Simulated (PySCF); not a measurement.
Match the calculated data to a structure.

All candidates are C7H8S.

| technique | computed result |
| --- | --- |
| Dipole | 1.36 D [B3LYP/def2-SVPD] |
| Triplet | lowest triplet excitation (Tamm–Dancoff): 3.79 eV [TDA B3LYP/def2-SVPD] |
| UV, strongest line | among the 8 lowest singlet transitions: S2 at 5.03 eV (246 nm, f = 0.240) [TDDFT B3LYP/def2-SVPD] |
| 13C NMR | chemical shifts (computed TMS as zero) by class: 148.3 (1 C), 134.2 (2 C), 128.3 (1 C), 127.7 (2 C), 18.2 (1 C) ppm [GIAO PBE0/pcSseg-1] |
| NMR, other nuclei | isotropic shieldings of nuclei other than C and H, by class: 490 (1 S) ppm [GIAO PBE0/pcSseg-1] |
| Rotational structure | rotational constants A, B, C: 4.278, 1.174, 0.927 GHz [GFN2-xTB] |
| Polarisability | 103.8 au [B3LYP/def2-SVPD] |

Gas-phase values; electronic properties from PySCF, density fitting. Levels stand in brackets. Geometry: GFN2-xTB, one conformer, isolated molecule. NMR classes are plain means over equivalent atoms (diastereotopic ones count apart unless rotation or inversion swaps them), as if these changed places fast.

**Question.** Which candidate is it?
A. `CSc1ccccc1`
B. `C#C[C@]1(C)CCC1=S`
C. `CSC=C1C=CC=C1`

**Answer.** A. It is `CSc1ccccc1`. Numbering: `[CH3:1][S:2][c:3]1[cH:4][cH:5][cH:6][cH:7][cH:8]1`. Its formula, C7H8S, gives 4 degrees of unsaturation: 1 ring and 3 π bonds in the structure found (Kekulé form). 7 carbons fall into 5 classes; from least to most shielded: substituted aromatic carbon [C3] (148.3 ppm), aromatic CH carbon [C5/C7] (134.2 ppm, 2 C), aromatic CH carbon [C6] (128.3 ppm), aromatic CH carbon [C4/C8] (127.7 ppm, 2 C, up to 5.6 ppm apart in this geometry), S-methyl carbon [C1] (18.2 ppm). The other shieldings belong to: 490 ppm, sulfide sulfur [S2]. The optimised geometry has point group Cs and is an asymmetric top.

The others, at the same levels:
- `CSC=C1C=CC=C1` fails: it has 7 carbon classes against 5; its computed 13C shifts are 154.5 (1 C), 147.0 (1 C), 138.9 (1 C), 135.2 (1 C), 127.6 (1 C), 122.4 (1 C), 22.2 (1 C) ppm, rotational constant A is 6.094 GHz (against 4.278 GHz) and smallest rotational constant is 0.766 GHz (against 0.927 GHz).
- `C#C[C@]1(C)CCC1=S` fails: it has 7 carbon classes against 5; its computed 13C shifts are 287.0 (1 C), 92.2 (1 C), 77.9 (1 C), 54.2 (1 C), 49.8 (1 C), 33.7 (1 C), 29.8 (1 C) ppm, rotational constant A is 2.198 GHz (against 4.278 GHz) and smallest rotational constant is 1.265 GHz (against 0.927 GHz).

Each candidate is one conformer, not necessarily the lowest. Dipoles, sizes and rotational constants follow the conformer. The torsions of the flexible species, by atom-mapped SMILES:
- `[CH3:1][S:2][c:3]1[cH:4][cH:5][cH:6][cH:7][cH:8]1`: C1–S2–C3–C4 1°
- `[CH3:1][S:2][CH:3]=[C:4]1[CH:5]=[CH:6][CH:7]=[CH:8]1`: C1–S2–C3–C4 180°

Run times: 6 timed runs behind this (inputs of 16 atoms) needed 24 to 92 s of wall time each (median 47 s), on one thread of various Arm Neoverse processors (where recorded). Of these: PBE0/pcSseg-1 NMR shielding (3 runs), 24 to 49 s each; TDDFT B3LYP/def2-SVPD, 46 s. The times give a sense of scale, and aren't a controlled comparison. Some hosts were shared with other jobs.
